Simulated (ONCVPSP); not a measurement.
## Cutoff test, V (Z = 23), ONCV

```json
{
  "Element": "vanadium",
  "Generator": "ONCVPSP 4.0.1",
  "Type": "optimised norm-conserving Vanderbilt (ONCV)",
  "Functional": "LDA (Perdew-Wang 92)",
  "Relativity": "fully relativistic",
  "Frozen core": "[Ne]",
  "Valence charge": "13",
  "Reference configuration": "3s2 3p6 3d3 4s2",
  "Partial waves": "3s+4s: rc 1.75 bohr, ncon 4, nbas 8, qcut 8.4 1/bohr, 2 projectors; 3p: rc 1.60 bohr, ncon 3, nbas 5, qcut 7.7 1/bohr, local; 3d: rc 1.95 bohr, ncon 4, nbas 8, qcut 6.7 1/bohr, 2 projectors, debl 2.3 Ha",
  "Local potential": "the p channel",
  "Core correction": "polynomial model core, fcfact 0.65"
}
```

Open shells are filled in proportion to 2j + 1.

Q: For each optimised wave give the share of its norm inside rc, the residual kinetic energy above qcut (Ha) and the cutoffs (Ha) for errors of 10, 1, 0.1 and 0.01 mHa per electron.

A:

```tsv
wave	norm inside rc	residual KE	10 mHa	1 mHa	0.1 mHa	0.01 mHa
3s	0.971	1.7e-08	6.8	17.7	22.9	26.9
4s	0.068	3.7e-08	5.0	15.2	22.1	26.9
3p j=3/2	0.908	5.8e-06	16.4	20.9	24.3	27.6
3p j=1/2	0.912	6.7e-06	16.6	21.0	24.6	27.8
3d j=5/2	0.786	2.8e-04	17.4	20.6	38.7	64.4
d projector 2 j=5/2	0.219	3.9e-03	20.6	35.9	77.5	89.3
3d j=3/2	0.788	2.8e-04	17.4	20.6	38.9	64.4
d projector 2 j=3/2	0.220	3.9e-03	20.6	36.0	77.6	89.4
```

The occupied waves need 21 Ha and 39 Ha for 1 and 0.1 mHa. The potential misses its own reference levels by up to 0.6 eV. 1 of 4 tests not solved or not reliable.

The ONCVPSP run behind this took 4.7 s on one thread (processor not recorded).
